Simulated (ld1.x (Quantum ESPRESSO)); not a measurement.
Before and after: TM potential for einsteinium (Es)

einsteinium, norm-conserving Troullier–Martins (Kleinman–Bylander form), made with ld1.x (Quantum ESPRESSO) 7.5 (LDA (PZ), fully relativistic). Core [Xe] 4f14 5d10 5f10, reference 6s2 6p6 6d1 7s2 7p0. Waves: 6p (bound): rc 2.35 bohr; 6d (bound): rc 3.00 bohr; 6s (bound): rc 1.20 bohr. Local part: the s channel. Core correction: none.

Open shells are filled in proportion to 2j + 1 (rel_dist='average').

Occupied shells without a wave of their own: 7s. They enter only through the test configuration that unscreens the potential.

Change: all radii scaled by about 1.22 (s 1.46, p 2.86, d 3.66 bohr).

Cutoffs: the cutoffs (Ry, on a coarse ladder) from which the occupation-weighted sum of valence levels, in a spherical-Bessel basis at the reference potential, stays within 10 and 1 mRy of its value at 400 Ry; they do not see the model core or the augmentation charge, which bear on the density cutoff. Errors are all-electron minus pseudo energies relative to the spin-unpolarised reference configuration.

Question: How do hardness, ghosts and transferability respond?

Answer: The potential gets softer (80 Ry and 140 Ry → 70 Ry and 120 Ry); both files keep a bound ghost (p); of the 7 tests that both files solve, the error grows in 5 and shrinks in 0 by more than 15 % and 0.3 meV (median size 249.4 → 315.6 meV). A larger radius leaves more room for a smooth pseudo-wave, so fewer plane waves are needed. More of the atom is replaced by a form fitted at one configuration, so other configurations suffer.

| quantity | base | changed |
| --- | --- | --- |
| cutoff, loose | 80 Ry | 70 Ry |
| cutoff, tight | 140 Ry | 120 Ry |
| loose cutoff by channel (10 mRy a level) | p 15 Ry, d 12 Ry, s 70 Ry | p 15 Ry, d 10 Ry, s 60 Ry |
| bound ghosts | p1/2 | p1/2 |
| largest miss of a reference level, eV | 0.09 | 0.12 |
| error for 6s2 6p6 6d1 7s1 7p0, meV [ΔE 7.74 eV] | -105 | -148 |
| error for 6s2 6p6 6d1 7s0 7p0, meV [ΔE 21.47 eV] | -249 | -362 |
| error for 6s2 6p6 6d0 7s0 7p0, meV [ΔE 40.68 eV] | -407 | -525 |
| error for 6s2 6p6 6d0 7s2 7p1, meV [ΔE 1.08 eV] | +37 | +66 |
| error for 6s2 6p5 6d1 7s2 7p0, meV [ΔE 34.31 eV] | -277 | -316 |
| error for 6s1 6p6 6d1 7s2 7p0, meV [ΔE 67.66 eV] | -478 | -474 |
| error for 6s2 6p6 6d2 7s0 7p0, meV [ΔE 10.50 eV] | -180 | -255 |

Base: The 7s level has no wave, so the channel is fitted at the deeper level alone: the likely source of the large errors. Changed file: The 7s level has no wave, so the channel is fitted at the deeper level alone: the likely source of the large errors. A true bound ghost makes a file unfit for plane-wave use even where its test errors are small: the radial tests pick states by their node count and pass the ghost by.

Timing: two timed runs behind this took 2.4 s of wall time each, on one thread (processor not recorded).
